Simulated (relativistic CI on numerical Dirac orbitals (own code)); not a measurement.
One change at a time: No XXIV

Base calculation: Dirac-Coulomb-Breit CI, orbitals from a KLI potential per configuration, model QED (radiative potential, 1s self-energy scaled to tabulated hydrogen-like ionisation energies), unscaled Slater integrals.

Configuration list (outside the closed core [Kr] 4d10 4f14 5s2): 5p6.5d10.6s, 5p6.5d10.5f, 5p6.5d10.6p, 5p6.5d10.6d, 5p6.5d9.6s.5f, 5p6.5d10.6f, 5p6.5d9.6s2, 5p6.5d10.5g, 5p6.5d10.6g, 5p6.5d9.6s.5g, 5p6.5d10.7s, 5p5.5d10.6s.5f, 5p6.5d9.6s.6p, 5p6.5d10.7p, 5p6.5d10.7d, 5p6.5d9.6s.6d, 5p5.5d10.6s.5g, 5p6.5d10.8s. Double excitations out of closed p, d and f shells are left out; levels of such configurations are missing from the list, as are those of other unlisted configurations, and high levels can miss mixing partners.

The lowest level and the first level of each name with at least 55 % of one term (blank where a level has no safe partner in the second run):

```csv
Level,Base (cm⁻¹),Shift (cm⁻¹)
5p6.5d10.6s 2S_1/2,0,0
5p6.5d10.5f 2F°_5/2,63458,+3985
5p6.5d10.5f 2F°_7/2,95945,+3865
5p6.5d10.6p 2P°_1/2,293364,+2910
5p6.5d10.6p 2P°_3/2,629530,+2890
5p6.5d10.6d 2D_3/2,1086287,+3641
5p6.5d10.6d 2D_5/2,1143739,+3451
5p6.5d9.6s.5f 4P°_1/2,1206650,+156
5p6.5d9.6s.5f 4P°_3/2,1221229,+139
5p6.5d9.6s2 2D_5/2,1221441,-3848
5p6.5d9.6s.5f 2P°_1/2,1234346,+152
5p6.5d9.6s.5f 4H°_11/2,1245590,+151
5p6.5d9.6s.5f 4H°_13/2,1262418,+38
5p6.5d9.6s.5f 2H°_11/2,1281125,+44
5p6.5d9.6s.5f 4F°_9/2,1293141,+42
5p6.5d9.6s.5f 4G°_11/2,1301000,+37
5p6.5d9.6s.5f 2G°_9/2,1315691,+38
5p6.5d10.5g 2G_7/2,1330995,+3664
5p6.5d10.5g 2G_9/2,1331836,+3640
5p6.5d9.6s.5f 4D°_1/2,1335960,-29
5p6.5d9.6s2 2D_3/2,1376460,-4236
5p6.5d9.6s.5f 4H°_7/2,1393271,-148
```

At this charge transitions that keep the count of f electrons are usually good to a few per cent. Levels that differ in their count of f electrons can be misplaced by several ten thousand cm⁻¹, since the correlation energy of f electrons is missing or only estimated; rates across such gaps can be off by orders of magnitude.

**Question.** One thing was changed in a second run, which moved the levels as shown. Which?
A. configuration mixing switched off
B. one mean potential for all configurations
C. Breit term removed
D. QED terms removed

**Answer.** D. QED terms removed. QED shifts follow the density of s (and p1/2) electrons at the nucleus, so configurations move by their count of such electrons; where none moves, the smaller shifts of p3/2 electrons and of j = l + 1/2 against j = l − 1/2 set the pattern.

LS names give the leading component of a level, which can be under half, so a name can repeat, a term be missing and a line seem to break the LS rules.

Cost: of two timed runs behind this, the shorter took 2.4 s of wall time and the longer 2.6 s, on one thread of Intel Xeon Platinum 8488C (Sapphire Rapids). The hosts were shared with other jobs, which can slow a run.
